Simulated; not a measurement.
All-electron atom: Rf in [Rn] 5f14 6d3 7s1 (not the ground configuration).

Method: Dirac Kohn-Sham, LDA (Slater exchange, Perdew-Wang correlation), spin-unpolarised, spherical densities, point nucleus; open shells fill j = l - 1/2 first; computed with a radial shooting solver on a logarithmic mesh with Libxc functionals.

Energy parts (hartree):
| part | energy |
|---|---|
| total | -38759.9862 |
| kinetic | 51991.4779 |
| electron-nucleus | -104324.5703 |
| Hartree | 14161.0199 |
| exchange-correlation | -587.9138 |

Orbitals (lengths in bohr, moments of r in powers of bohr; <r^-3> diverges for s and p1/2; r(90%) holds 90 % of the orbital's charge):
orbital  occ.  eigenvalue (hartree)  r(90%)  <r^-3>  small-component weight
1s1/2       2             -5794.253  0.0211       -                1.72e-01
2s1/2       2             -1136.722  0.0739       -                4.16e-02
2p1/2       2             -1099.463  0.0632       -                4.17e-02
2p3/2       4             -834.7632  0.0792   55660                3.31e-02
3s1/2       2             -297.5989   0.180       -                1.45e-02
3p1/2       2             -280.8471   0.172       -                1.45e-02
3p3/2       4             -217.9187   0.202   14590                1.19e-02
3d3/2       4             -193.0726   0.179    2630                1.18e-02
3d5/2       6             -181.4129   0.187    1863                1.12e-02
4s1/2       2             -81.00752   0.374       -                5.51e-03
4p1/2       2             -73.24197   0.374       -                5.40e-03
4p3/2       4             -55.85045   0.430    4114                4.41e-03
4d3/2       4             -44.06150   0.429   715.1                4.19e-03
4d5/2       6             -41.06231   0.445   490.1                3.98e-03
4f5/2       6             -25.51644   0.433   129.6                3.63e-03
4f7/2       8             -24.66399   0.440   119.0                3.54e-03
5s1/2       2             -19.16404   0.739       -                1.98e-03
5p1/2       2             -15.89292   0.765       -                1.87e-03
5p3/2       4             -11.20217   0.884    1101                1.48e-03
5d3/2       4              -6.53863   0.976   166.6                1.25e-03
5d5/2       6              -5.85630    1.02   111.6                1.16e-03
6s1/2       2              -2.78398    1.62       -                4.94e-04
6p1/2       2              -1.77429    1.82       -                4.01e-04
6p3/2       4              -1.02462    2.26   159.2                2.63e-04
5f5/2       6              -0.63723    1.47   17.52                6.91e-04
5f7/2       8              -0.52759    1.52   15.54                6.54e-04
7s1/2       1              -0.20592    4.96       -                5.12e-05
6d3/2       3              -0.07997    4.66   7.781                8.13e-05
7p1/2       0              -0.06995    7.06       -                2.46e-05
6d5/2       0              -0.05150    5.44   4.209                6.23e-05
7p3/2       0              -0.03563    9.16   6.910                1.42e-05

The highest occupied level is 6d3/2 at -2.176 eV. The density falls to 0.001 e/bohr^3 at r = 4.92 bohr. Summed over all electrons, <r^2> = 86.96 bohr^2, which gives a Langevin (diamagnetic) susceptibility term of -68.9 x 10^-6 cm^3/mol.

Cost: the run behind this took 0.29 s of wall time on one thread (processor not recorded).
